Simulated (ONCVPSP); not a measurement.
**PBE ONCV dataset for Au, fully relativistic all-electron reference.**

The input file (ONCVPSP 4.0.1):

```
# ATOM AND REFERENCE CONFIGURATION
# atsym  z   nc   nv     iexc    psfile
  Au 79.00   12    2        4      upf
#
#   n    l    f
    1    0    2.00
    2    0    2.00
    2    1    6.00
    3    0    2.00
    3    1    6.00
    3    2   10.00
    4    0    2.00
    4    1    6.00
    4    2   10.00
    4    3   14.00
    5    0    2.00
    5    1    6.00
    5    2   10.00
    6    0    1.00
#
# PSEUDOPOTENTIAL AND OPTIMIZATION
# lmax
    2
#
#   l,   rc,      ep,       ncon, nbas, qcut
    0    2.15    0.00    4    8    2.50
    1    2.00    0.03    4    7    3.70
    2    2.00    0.00    4    8    7.20
#
# LOCAL POTENTIAL
# lloc, lpopt,  rc(5),   dvloc0
    4    5    1.25    0.00
#
# VANDERBILT-KLEINMAN-BYLANDER PROJECTORs
# l, nproj, debl
    0    2    1.10
    1    2    3.70
    2    1    3.60
#
# MODEL CORE CHARGE
# icmod, fcfact, rcfact
    3    5.50    1.45
#
# LOG DERIVATIVE ANALYSIS
# epsh1, epsh2, depsh
   -2.00    5.00    0.02
#
# OUTPUT GRID
# rlmax, drl
    6.00    0.01
#
# TEST CONFIGURATIONS
# ncnf
    4
# nvcnf
#   n    l    f
    2
    5    2   10.00
    6    0    0.00
#
    2
    5    2    9.00
    6    0    0.00
#
    2
    5    2    8.00
    6    0    0.00
#
    2
    5    2    9.00
    6    0    2.00
#
```

Command:

```bash
oncvpspr.x < Au.dat > Au.out
```

Resulting log (shortened: citation, most of the input echo, consistency checks and plot data are left out):

```
[... start of the log left out ...]
         0.00010     0.00272       32.52
         0.00001     0.00027       38.43

Calculating optimized projector #   2

 for l=   0

    Fraction of norm inside rc  0.215662
    Optimizing pswf for qcut=   2.49 a_B^-1,  ecut=   3.11 Ha
    Residual kinetic energy error=  4.42D-02 Ha

    Energy error per electron        Cutoff
         Ha          eV             Ha
         0.01000     0.27211        4.38
         0.00100     0.02721       26.35
         0.00010     0.00272       49.77
         0.00001     0.00027       60.08

   Wellstate for l =  1  n =  6 kap= -2
     eigenvalue =   0.0300
     asymptotic potential =   0.5300
     half-point radius =  7.3724

   Wellstate for l =  1  n =  8 kap= -2
     eigenvalue =   3.7300
     asymptotic potential =   4.2300
     half-point radius =  3.5536

Calculating optimized projector #   1

 for l=   1

    Fraction of norm inside rc  0.057255
    Optimizing pswf for qcut=   3.71 a_B^-1,  ecut=   6.86 Ha

optimize: ERROR ps0norm > uunorm, code will stop
```

The run stopped because the continuity conditions at rc already need more norm inside rc than the all-electron wave has, so norm conservation cannot be met.

The run took about 0.59 s on one core of a shared server CPU.
